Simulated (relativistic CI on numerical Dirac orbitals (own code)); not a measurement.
## Electric-dipole transitions in Bk XCVII

Calculated at this level of theory: Dirac equation for one electron, model QED (radiative potential, 1s self-energy scaled to tabulated hydrogen-like ionisation energies) (own radial code, finite nucleus).

Configurations in the expansion: 1s, 2s, 2p, 3s, 3p, 3d, 4s, 4p, 4d, 4f, 5s, 5p, 5d, 5f, 5g, 6s, 6p, 6d. Levels of other configurations are missing.

```tsv
λ vac (Å)	Lower	Upper	A (s⁻¹)	E lower (10³ cm⁻¹)	E upper (10³ cm⁻¹)
0.1066	1s 2S_1/2 [1]	2p 2P°_3/2 [4]	4.75e+16	0	938332
0.1123	1s 2S_1/2 [1]	2p 2P°_1/2 [2]	5.85e+16	0	890623
0.4978	2p 2P°_3/2 [4]	4d 2D_5/2 [15]	1.83e+15	938332	1139234
0.5142	2p 2P°_1/2 [2]	3d 2D_3/2 [7]	5.84e+15	890623	1085114
0.5573	2s 2S_1/2 [3]	3p 2P°_1/2 [5]	3.04e+15	891466	1070910
0.6654	2p 2P°_3/2 [4]	3d 2D_5/2 [9]	5.59e+15	938332	1088619
1.2857	3d 2D_3/2 [7]	5f 2F°_5/2 [21]	4.16e+14	1085114	1162895
1.2862	3p 2P°_3/2 [8]	5d 2D_5/2 [22]	3.07e+14	1085147	1162897
1.3398	3d 2D_5/2 [9]	5f 2F°_7/2 [24]	4.03e+14	1088619	1163257
1.4963	3p 2P°_1/2 [5]	4d 2D_3/2 [12]	4.39e+14	1070910	1137740
1.8479	3d 2D_3/2 [7]	4f 2F°_5/2 [14]	1.21e+15	1085114	1139230
1.8488	3p 2P°_3/2 [8]	4d 2D_5/2 [15]	6.12e+14	1085147	1139234
1.9488	3d 2D_5/2 [9]	4f 2F°_7/2 [16]	1.21e+15	1088619	1139933
2.1337	2s 2S_1/2 [3]	2p 2P°_3/2 [4]	1.57e+14	891466	938332
3.9754	4d 2D_3/2 [12]	5f 2F°_5/2 [21]	2.17e+14	1137740	1162895
3.9771	4p 2P°_3/2 [13]	5d 2D_5/2 [22]	1.25e+14	1137753	1162897
4.1621	4f 2F°_5/2 [14]	5g 2G_7/2 [23]	3.73e+14	1139230	1163256
4.1628	4d 2D_5/2 [15]	5f 2F°_7/2 [24]	2.29e+14	1139234	1163257
4.2489	4f 2F°_7/2 [16]	5g 2G_9/2 [25]	3.76e+14	1139933	1163469
4.6622	4p 2P°_3/2 [13]	5s 2S_1/2 [18]	9.85e+13	1137753	1159202
7.0399	3p 2P°_1/2 [5]	3d 2D_3/2 [7]	1.86e+13	1070910	1085114
7.1491	3s 2S_1/2 [6]	3p 2P°_3/2 [8]	2.60e+13	1071159	1085147
7.3278	5p 2P°_3/2 [20]	6d 2D_5/2 [30]	3.66e+13	1162137	1175784
8.6738	5p 2P°_3/2 [20]	6s 2S_1/2 [27]	3.90e+13	1162137	1173667
16.935	4p 2P°_1/2 [10]	4d 2D_3/2 [12]	5.72e+12	1131835	1137740
17.194	4s 2S_1/2 [11]	4p 2P°_3/2 [13]	6.40e+12	1131937	1137753
33.560	5p 2P°_1/2 [17]	5d 2D_3/2 [19]	2.02e+12	1159151	1162131
34.070	5s 2S_1/2 [18]	5p 2P°_3/2 [20]	2.09e+12	1159202	1162137
58.690	6p 2P°_1/2 [26]	6d 2D_3/2 [28]	8.33e+11	1173637	1175341
59.577	6s 2S_1/2 [27]	6p 2P°_3/2 [29]	8.33e+11	1173667	1175345
```

Terms are leading LS components. Brackets give the number of a level in order of energy, since labels repeat. The list gives strong lines, with weight on those to low levels, without lines whose two gauges differ by over a factor of 2.5. Levels whose partners in the same complex of configurations lie outside the list can be far off, and so can their lines. Rates are taken at the computed energies, electric ones in the length gauge.

(1) From the table, what is the radiative lifetime of 2p 2P°_3/2?

## Answers

(1) The listed rates from this level add up to about 4.76e+16 s⁻¹, 99 % of its decay; with all channels τ = 2.08e-17 s.

Cost: a run of the calculation behind this took 1.4 s on one thread (processor not recorded).
